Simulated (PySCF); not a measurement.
## Spin states of AtI

Unrestricted PBE0; PySCF, scalar-relativistic core potentials, basis sets At cc-pVTZ-PP with ECP60, I cc-pVTZ-PP with ECP28. Outer shells of the fragments: At 5d10 6s2 6p5; I 4d10 5s2 5p5.

Followed along the bond (rough minima from three points):

| 2Ms+1 | unpaired | ⟨S²⟩ at the start | R at minimum (Å) | Te (eV) |
| --- | --- | --- | --- | --- |
| 1 | none | 0.00 | 2.76 | 0.00 |
| 3 | σ ↑, π ↑ | 2.01 | none in the scan | ≤ 1.26 |

Solutions found at the starting distance of 2.735 Å, counted from the lowest of them; the search is not exhaustive and high or unbound solutions are not listed, so other states can lie among these:

| 2Ms+1 | unpaired | term | E (eV) | ⟨S²⟩ | ⟨Lz²⟩ | μ (D) |
| --- | --- | --- | --- | --- | --- | --- |
| 1 | none | ¹Σ⁺ | 0.00 | 0.00 | 0.00 | -0.63 |
| 3 | σ ↑, π ↑ | ³Π | 1.64 | 2.01 | 1.01 | -0.58 |
| 1 | σ ↑, π ↓ | mixed | 1.84 | 1.01 | 1.01 | -0.54 |
| 3 | π ↑↑ | ³Σ⁻ | 4.04 | 2.01 | 0.00 | -0.43 |
| 1 | π ↑↓ | mixed | 4.24 | 1.01 | 2.02 | -0.38 |
| 3 | σ ↑↑ | ³Σ⁺ | 4.28 | 2.01 | 0.00 | 0.28 |
| 1 | none | mixed | 4.90 | 0.00 | 2.01 | -0.31 |
| 3 | π ↑↑ | mixed | 5.27 | 2.01 | 2.02 | 0.32 |

A term symbol is given only where ⟨S²⟩ and ⟨Lz²⟩ are close to those of a pure state; real π, δ and φ orbitals otherwise mix terms. A positive dipole means At(−)I(+).

Spin–orbit coupling is left out, which matters for elements this heavy, above all for dissociation energies. Counting both spins, an empty level lies below a filled one in some of these solutions, because spin and occupation are held.

The PySCF run behind this (2 atoms in its input) took 9.4 s (wall time) on 4 threads of Arm Neoverse V1. The host was shared with other jobs.
